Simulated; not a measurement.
One elementary step

Start structure (Si4H11ClF2, singlet), relaxed at PBE0-D4/def2-TZVP:

```xyz
18
angstrom
Si -0.5077 -0.0777 -0.4652
Si -1.0213 -0.4756 1.7825
Si 1.7346 -0.6332 -0.8714
Si -1.9374 -1.3166 -1.8409
Cl -0.9197 1.9403 -0.7559
H 1.9952 2.5518 0.5185
F 2.4181 2.3691 -0.2921
H 0.5630 1.8759 2.1852
F 1.1817 2.5618 2.0539
H -2.4644 -0.2847 2.0766
H -0.5838 -1.8251 2.2250
H -0.2801 0.5101 2.6396
H 1.7054 -2.1111 -1.0729
H 2.2364 0.0213 -2.1016
H 2.5914 -0.3425 0.3033
H -1.6082 -1.0695 -3.2687
H -3.3495 -0.9331 -1.5809
H -1.7538 -2.7612 -1.5350
```

The step: Si₄H₉Cl ([SiH3][Si]([SiH3])([SiH3])[Cl]) + HF + HF → Si₃H₆ClF ([F][SiH2][SiH]([SiH3])[Cl]) + SiH₄ + HF; bonds formed: Si1–H13, Si2–H8, Si3–F7, H6–F9; bonds broken: Si1–Si2, Si3–H13, H6–F7, H8–F9. Program: an electronic-structure code. Basis: def2-TZVPP and def2-QZVPP. Cores are frozen in the correlated methods. Extrapolation: Hartree–Fock as exp(−7.88 √X), correlation as X^−2.97. Energies below are by CCSD(T) at an estimated basis limit (MP2 extrapolated from triple and quadruple zeta, plus CCSD(T) − MP2 in triple zeta).

(1) What are the electronic barrier and the energy of the step, from the start structure to the end structure? (An estimate is asked for; the value comes from the calculation.)

The T1 diagnostic stays at or below 0.015.

## Answers

(1) The calculation gives: Barrier 192.6 kJ/mol; step energy -100.7 kJ/mol (downhill); reverse barrier, their difference, 293.3 kJ/mol. Barrier and step energy count from the start structure, the reverse barrier from the end structure.

The saddle point: One imaginary mode of 799i cm⁻¹.
```tsv
pair	start (Å)	saddle (Å)	end (Å)
Si1–H13	3.07	2.83	1.49
Si2–H8	2.86	1.70	1.49
Si3–F7	3.13	2.12	1.63
H6–F9	1.74	1.16	0.93
Si1–Si2	2.34	2.62	4.34
Si3–H13	1.49	1.52	3.10
H6–F7	0.93	1.11	1.77
H8–F9	0.93	1.49	2.92
```

Zero-point energy (harmonic, PBE0-D4): ZPE is 264.7 kJ/mol at the start and 254.9 kJ/mol at the saddle, so the barrier goes from 192.6 to 182.8 kJ/mol.

Labels in which every atom is bracketed show which atoms are joined, not bond orders.

For scale, one of the runs: CCSD(T)/def2-TZVPP, 426 basis functions, launched by `dft run in.yaml --threads 4 --pin off --events-out ev --progress --plain --max-ram 66560MiB --backend cuda --devices 0, --max-vram 37GiB`. The run took 45 s on 4 CPU threads of an AMD EPYC 7R13 and a share of one NVIDIA H100 (shared host), with 1.7 GiB of host memory at its peak.
